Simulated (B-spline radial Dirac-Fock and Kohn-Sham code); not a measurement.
Model: the Dirac equation of a negative muon with reduced mass in the field of a spherical finite nucleus, with the Uehling potential to all orders; nuclear polarisation, deformation, hyperfine structure, self-energy, higher-order vacuum polarisation, relativistic recoil and electron screening are left out. Program: a radial finite-basis atomic code. The nuclear charge is a Gaussian distribution.

Q: A muonic atom of atomic mass 257.10 u emits these computed lines: 2p3/2 → 1s1/2 7365 keV, 3d5/2 → 2p3/2 3457 keV, 4f7/2 → 3d5/2 1397 keV, 5g9/2 → 4f7/2 645.0 keV. Which element is it, and what rms charge radius was used?

A: Fermium (Z = 100, nuclide ²⁵⁷Fm); the high transitions hardly feel the nucleus and fix Z. The 2p → 1s line lies 18760 keV below the value for a point nucleus without QED, which for this nuclear model gives a radius near 5.89 fm (5.8852 fm was used).
